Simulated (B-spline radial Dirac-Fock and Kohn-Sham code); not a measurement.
Calculated with a B-spline atomic structure program, using Dirac-Fock energy differences between relaxed states, corrected for Breit and QED terms. Free atoms and ions in their tabulated ground configurations, energies from the vacuum level.

Problem. Order these levels by binding energy, lowest first.
A. Pd⁷⁺ 3d5/2
B. Hf⁶⁺ 4p1/2
C. Pr³⁺ 4p3/2
D. Cm³⁺ 4f7/2
E. Mo⁵⁺ 3s
F. Np⁵⁺ 5s

Solution. C (263.7 eV), F (410.1 eV), A (471.7 eV), D (508.7 eV), B (542.4 eV), E (587.8 eV).
